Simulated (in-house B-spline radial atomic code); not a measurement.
Whole-atom quantities along the 18-electron series, configuration [Ne] 3s2 3p6. Breit and QED terms are first order and not part of the total energy; the density at the nucleus is averaged over the nuclear charge. Computed with an all-electron radial atomic-structure program (B-spline basis): Dirac-Hartree-Fock, average of the configuration, finite nuclei.

```
  ion   Z  E/Z² (Eh)  Σ<r²> (bohr²)  n(0)/Z³ (bohr⁻³)  Lamb diamagnetic shielding (ppm)  repulsion over attraction  Breit energy (eV)  self-energy (eV)  vacuum polarisation (eV)  Dirac less non-relativistic energy (Eh)
Ra70+  88    -2.4863         0.2352            5.7515                           9054.53                   0.036865             720.08            756.83                   -168.36                                 -1850.77
Ac71+  89    -2.4958         0.2284            6.0588                           9221.53                   0.036352             748.63            793.42                   -179.38                                 -1950.94
Th72+  90    -2.5053        0.22186            6.2887                           9391.05                    0.03585             778.01            831.61                   -190.86                                 -2055.12
Pa73+  91     -2.515        0.21554            6.6549                            9565.2                   0.035352              808.4            871.54                   -203.39                                 -2164.81
 U74+  92    -2.5248        0.20945            6.8836                           9741.54                   0.034866             839.63            913.23                   -216.29                                 -2278.47
Np75+  93    -2.5349        0.20357            7.3155                           9923.57                   0.034381             871.97             956.9                   -230.58                                 -2398.53
Pu76+  94     -2.545         0.1979            7.5753                           10107.7                    0.03391             905.19           1002.54                   -245.19                                 -2522.69
Am77+  95    -2.5554        0.19242            7.9606                           10297.1                   0.033441             939.54            1050.3                   -261.09                                 -2653.18
Cm78+  96     -2.566        0.18712              8.46                             10492                   0.032975             975.04           1100.24                   -278.35                                  -2790.2
```

(1) With what power of Z does the column «Dirac less non-relativistic energy (Eh)» change over this range?

Answers

(1) A fit of the logarithm of its size against log Z from Z = 88 to 96 has slope 4.72. An unscreened hydrogenic electron would give 4 at low Z; screening and relativity both raise the apparent power.

Run times: 18 timed runs behind this took 0.02 to 0.81 s of wall time each (median 0.19 s), on one thread (processor not recorded).
